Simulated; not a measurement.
All-electron atom: Es2+ in [Hg] 5f12 6p5 (not the ground configuration). Calculated with a radial shooting solver on a logarithmic mesh with Libxc functionals: scalar-relativistic Kohn-Sham, MS2 meta-GGA, spin-unpolarised, spherical densities, finite nucleus; meta-GGA in the generalised Kohn-Sham scheme; Fermi nuclear charge, rms radius 5.85 fm (estimated from 0.836 A^(1/3) + 0.57 fm).

Unscreened Slater integrals over Kohn-Sham orbitals (eV).

F0(5f,5f): 21.404
F2(5f,5f): 10.405
F4(5f,5f): 6.7296
F6(5f,5f): 4.9195
F0(5f,6p): 16.942
F2(5f,6p): 7.3857
G2(5f,6p): 4.9452
G4(5f,6p): 3.6033
F0(5f,6s): 19.844
G3(5f,6s): 6.1869
F0(5f,5d): 25.379
F2(5f,5d): 11.903
F4(5f,5d): 7.6516
G1(5f,5d): 14.144
G3(5f,5d): 8.7309
G5(5f,5d): 6.2292
F0(6p,6p): 15.026
F2(6p,6p): 8.2051
F0(6p,6s): 16.588
G1(6p,6s): 10.084
F0(6p,5d): 18.477
F2(6p,5d): 5.8759
G1(6p,5d): 1.6315
G3(6p,5d): 1.5616
F0(6s,6s): 19.024
F0(6s,5d): 22.486
G2(6s,5d): 3.7931
F0(5d,5d): 32.200
F2(5d,5d): 17.027
F4(5d,5d): 11.617

Derived for the open shells (J is the average intra-shell exchange parameter used in DFT+U). 5f: F4/F2 = 0.647, F6/F2 = 0.473, J = (286 F2 + 195 F4 + 250 F6)/6435 = 0.8575 eV. 6p: J = F2/5 = 1.641 eV.

The calculation behind this took 0.18 s on one thread (processor not recorded).
